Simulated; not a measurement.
The protactinium ion Pa2+, 89 electrons, occupied as [Rn] 5f2 7d1 (not the ground configuration). All-electron calculation, Dirac Kohn-Sham, LDA (Slater exchange, Perdew-Wang correlation), spin-unpolarised, spherical densities, finite nucleus; open shells fill j = l - 1/2 first; Fermi nuclear charge, rms radius 5.6995 fm. Program: a radial shooting solver on a logarithmic mesh with Libxc functionals.

Normalised radial functions P(r) = r R(r) (large component), r in bohr:

r           5d5/2
0.002083   0.0001
0.002915   0.0003
0.004047   0.0007
0.005663   0.0019
0.007861   0.0046
0.011      0.0111
0.01539    0.0261
0.02137    0.0572
0.0299     0.1189
0.04151    0.2204
0.05809    0.3588
0.08064    0.4639
0.1128     0.3974
0.1566     0.0403
0.2192    -0.4829
0.3067    -0.6481
0.4258    -0.0924
0.5958     0.8156
0.8271     1.2145
1.157      0.8908
1.607      0.3779
2.248      0.0856
3.121      0.0096
4.368      0.0004
6.112      0.0000
8.484      0.0000
11.87      0.0000
16.48      0.0000

5d5/2: eigenvalue -106.82 eV, 2 radial nodes at r = 0.161, 0.441 bohr, <r> = 0.921 bohr, 90 % of the charge inside 1.34 bohr.

Run time: the run behind this took 0.23 s on one thread (processor not recorded).
